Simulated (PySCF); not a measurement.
Compound: C₇H₁₄N₂.
Numbering: `[CH2:1]=[CH:2][N:3]([CH3:4])[N:5]([CH3:6])[CH:7]1[CH2:8][CH2:9]1`

Structure used (GFN2-xTB), in Å, numbered top down from 1:
```
atom  x, y, z in Å
C1     2.907    0.644   -0.417
C2     1.776    0.590    0.278
N3     0.875   -0.450    0.319
C4     1.016   -1.548   -0.611
N5    -0.408   -0.099    0.767
C6    -0.900   -0.994    1.795
C7    -1.367    0.123   -0.278
C8    -1.154    1.294   -1.187
C9    -2.241    1.338   -0.157
H10    3.568    1.484   -0.311
H11    3.223   -0.131   -1.091
H12    1.494    1.394    0.944
H13    1.996   -2.003   -0.471
H14    0.256   -2.298   -0.397
H15    0.919   -1.229   -1.656
H16   -0.129   -1.103    2.555
H17   -1.174   -1.991    1.419
H18   -1.784   -0.542    2.242
H19   -1.818   -0.773   -0.713
H20   -1.426    1.189   -2.226
H21   -0.276    1.899   -1.023
H22   -2.087    1.968    0.705
H23   -3.269    1.266   -0.478
```

NICS is the negative of the GIAO shielding at a point without a nucleus: at the ring centre (0) and 1 Å above and below it (1); zz is the component along the ring normal. Level: GIAO PBE0/pcSseg-1 (PySCF, non-relativistic, gas phase) on the GFN2-xTB geometry, one conformer.

Ring bond lengths (Å), with Mayer bond orders in brackets: C7–C8 1.497 (0.97), C8–C9 1.498 (0.99), C9–C7 1.501 (0.95).

Task: What do the NICS probes read (ppm)?

Result: 
```csv
ring,type,NICS(0),"NICS(1), two faces","NICS(1)zz, two faces",rms pucker (Å),"centre to ring atoms, mean (Å)"
C7–C8–C9,3-membered carbocycle; formal bonds all single,-42.9,-7.8 / -9.4,-19.1 / -24.3,0.00,0.87
```

Task: What can be read from them?

Result: 
- C7–C8–C9: mean NICS(1)zz -21.7 ppm, shielded. C7, C8, C9 have four or more neighbours, so the value isn't read as a sign of a π ring current. The two faces differ by 5.2 ppm, so no symmetry operation interchanges them. NICS(0) lies 34 ppm below the mean NICS(1).

Task: What is the mean of the two in-plane components of NICS at the first NICS(1) probe listed for ring C7–C8–C9, 1 Å off the ring?

Result: The isotropic value is a third of the trace: (3 × -7.8 − (-19.1))/2 = -2.1 ppm.

The PBE0/pcSseg-1 NMR shielding run behind this (23 atoms in its input) took 2 min of wall time on one thread (processor not recorded).
